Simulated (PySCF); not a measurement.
C₉H₁₁, charge +1, singlet, geometry from GFN2-xTB (a state made from the parent by changing its charge); HF/STO-3G (PySCF).

Here is a job for PySCF.
```python
from pyscf import gto, scf

mol = gto.Mole()
mol.atom = '''
    C     2.73207347   -1.13644600    0.06690017
    C     1.35931833   -0.58137755    0.03348589
    C     0.17341678   -1.17588690    0.02039803
    C    -1.13475097   -0.94398573   -0.01134151
    C    -2.28867901   -1.87284303   -0.02201106
    C    -1.27590113    0.46853450   -0.03358244
    C    -0.19270348    1.33633332   -0.02435437
    C    -0.41732952    2.81544485   -0.03940094
    C     1.09051377    0.81622313    0.00910543
    H     2.89885474   -1.76272288   -0.80911214
    H     2.85846467   -1.75818708    0.95271055
    H     3.47352687   -0.34365375    0.08147219
    H    -3.22724893   -1.32807960   -0.05045356
    H    -2.23002680   -2.52601092   -0.89215705
    H    -2.26782739   -2.49911551    0.86939195
    H    -2.29256184    0.83459859   -0.05752750
    H    -0.83623378    3.13379833    0.91413886
    H    -1.12590330    3.08571408   -0.81860138
    H     0.51003340    3.35414579   -0.20430198
    H     1.96317292    1.45353325    0.01924504
'''
mol.basis = 'sto-3g'
mol.charge = 1
mol.verbose = 4
mol.build()

mf = scf.RHF(mol)
mf.kernel()
```

What the program printed (banner, timings and long lists left out):

```
PySCF version 2.14.0

[INPUT] verbose = 4
[INPUT] num. atoms = 20
[INPUT] num. electrons = 64
[INPUT] charge = 1
[INPUT] spin (= nelec alpha-beta = 2S) = 0
[INPUT] symmetry False subgroup None
[INPUT] Mole.unit = angstrom
[INPUT] Symbol           X                Y                Z      unit          X                Y                Z       unit  Magmom
[INPUT]  1 C      2.732073470000  -1.136446000000   0.066900170000 AA    5.162870610490  -2.147571695357   0.126422998987 Bohr   0.0
[INPUT]  2 C      1.359318330000  -0.581377550000   0.033485890000 AA    2.568739359801  -1.098644344471   0.063279161137 Bohr   0.0
[INPUT]  3 C      0.173416780000  -1.175886900000   0.020398030000 AA    0.327710219604  -2.222104194464   0.038546690181 Bohr   0.0
[INPUT]  4 C     -1.134750970000  -0.943985730000  -0.011341510000 AA   -2.144368552885  -1.783874495198  -0.021432347739 Bohr   0.0
[INPUT]  5 C     -2.288679010000  -1.872843030000  -0.022011060000 AA   -4.324976515941  -3.539160401001  -0.041594875111 Bohr   0.0
[INPUT]  6 C     -1.275901130000   0.468534500000  -0.033582440000 AA   -2.411103697723   0.885401884910  -0.063461614195 Bohr   0.0
[INPUT]  7 C     -0.192703480000   1.336333320000  -0.024354370000 AA   -0.364156800451   2.525303985931  -0.046023089236 Bohr   0.0
[INPUT]  8 C     -0.417329520000   2.815444850000  -0.039400940000 AA   -0.788638496496   5.320419685317  -0.074456985650 Bohr   0.0
[INPUT]  9 C      1.090513770000   0.816223130000   0.009105430000 AA    2.060772360367   1.542438172235   0.017206768946 Bohr   0.0
[INPUT] 10 H      2.898854740000  -1.762722880000  -0.809112140000 AA    5.478041533497  -3.331063476705  -1.529000348661 Bohr   0.0
[INPUT] 11 H      2.858464670000  -1.758187080000   0.952710550000 AA    5.401715363045  -3.322492056949   1.800362015484 Bohr   0.0
[INPUT] 12 H      3.473526870000  -0.343653750000   0.081472190000 AA    6.564014470618  -0.649411469180   0.153960125869 Bohr   0.0
[INPUT] 13 H     -3.227248930000  -1.328079600000  -0.050453560000 AA   -6.098616613496  -2.509706715622  -0.095343410409 Bohr   0.0
[INPUT] 14 H     -2.230026800000  -2.526010920000  -0.892157050000 AA   -4.214139902440  -4.773468826461  -1.685932484600 Bohr   0.0
[INPUT] 15 H     -2.267827390000  -2.499115510000   0.869391950000 AA   -4.285572664887  -4.722643867553   1.642912680402 Bohr   0.0
[INPUT] 16 H     -2.292561840000   0.834598590000  -0.057527500000 AA   -4.332314001229   1.577162759048  -0.108711219631 Bohr   0.0
[INPUT] 17 H     -0.836233780000   3.133798330000   0.914138860000 AA   -1.580252820310   5.922020573319   1.727472085222 Bohr   0.0
[INPUT] 18 H     -1.125903300000   3.085714080000  -0.818601380000 AA   -2.127648879744   5.831154509914  -1.546932413391 Bohr   0.0
[INPUT] 19 H      0.510033400000   3.354145790000  -0.204301980000 AA    0.963823440381   6.338416924963  -0.386074788906 Bohr   0.0
[INPUT] 20 H      1.963172920000   1.453533250000   0.019245040000 AA    3.709859153963   2.746779755449   0.036367854856 Bohr   0.0

nuclear repulsion = 409.828456944816
number of shells = 38
number of NR pGTOs = 168
number of NR cGTOs = 56
basis = sto-3g
ecp = {}

******** <class 'pyscf.scf.hf.RHF'> ********
method = RHF
initial guess = minao
damping factor = 0
level_shift factor = 0
DIIS = <class 'pyscf.scf.diis.CDIIS'>
diis_start_cycle = 1
diis_space = 8
diis_damp = 0
SCF conv_tol = 1e-09
SCF conv_tol_grad = None
SCF max_cycles = 50
direct_scf = True
direct_scf_tol = 1e-13
Set gradient conv threshold to 3.16228e-05
Initial guess from minao.
init E= -345.803950347728
  HOMO = -0.181554760783143  LUMO = -0.00947517293421152  gap/eV = 4.68252
cycle= 1 E= -342.666246263667  delta_E= 3.14  |g|= 0.45  |ddm|= 5.77
  HOMO = -0.532317865768739  LUMO = -0.203499133053133  gap/eV = 8.94761
cycle= 2 E= -342.746842500779  delta_E= -0.0806  |g|= 0.157  |ddm|= 0.849
  HOMO = -0.500317202570942  LUMO = -0.0912879730867131  gap/eV = 11.13025
cycle= 3 E= -342.756936294654  delta_E= -0.0101  |g|= 0.0725  |ddm|= 0.305
  HOMO = -0.490944927576131  LUMO = -0.101176597249468  gap/eV = 10.60614
cycle= 4 E= -342.759419527607  delta_E= -0.00248  |g|= 0.0139  |ddm|= 0.127
  HOMO = -0.494768074983214  LUMO = -0.102284664957975  gap/eV = 10.68002
cycle= 5 E= -342.759649221876  delta_E= -0.00023  |g|= 0.00616  |ddm|= 0.0382
  HOMO = -0.493778748131748  LUMO = -0.10009878119911  gap/eV = 10.71258
cycle= 6 E= -342.759694792984  delta_E= -4.56e-05  |g|= 0.00146  |ddm|= 0.0218
  HOMO = -0.493538753090222  LUMO = -0.0997406382131329  gap/eV = 10.71579
cycle= 7 E= -342.759697510983  delta_E= -2.72e-06  |g|= 0.000707  |ddm|= 0.00525
  HOMO = -0.493568025168318  LUMO = -0.0996841837461035  gap/eV = 10.71813
cycle= 8 E= -342.759697968448  delta_E= -4.57e-07  |g|= 0.000227  |ddm|= 0.00222
  HOMO = -0.493568158435488  LUMO = -0.0996795106176802  gap/eV = 10.71826
cycle= 9 E= -342.759698021078  delta_E= -5.26e-08  |g|= 9.48e-05  |ddm|= 0.000764
  HOMO = -0.493564006122957  LUMO = -0.0996728025529257  gap/eV = 10.71833
cycle= 10 E= -342.75969802731  delta_E= -6.23e-09  |g|= 3.03e-05  |ddm|= 0.000243
  HOMO = -0.493567450647231  LUMO = -0.0996753607583827  gap/eV = 10.71835
cycle= 11 E= -342.75969802799  delta_E= -6.81e-10  |g|= 7.11e-06  |ddm|= 8.91e-05
  HOMO = -0.493566842163588  LUMO = -0.099675052780192  gap/eV = 10.71834
Extra cycle  E= -342.759698028053  delta_E= -6.3e-11  |g|= 4.73e-06  |ddm|= 1.79e-05
converged SCF energy = -342.759698028053
```
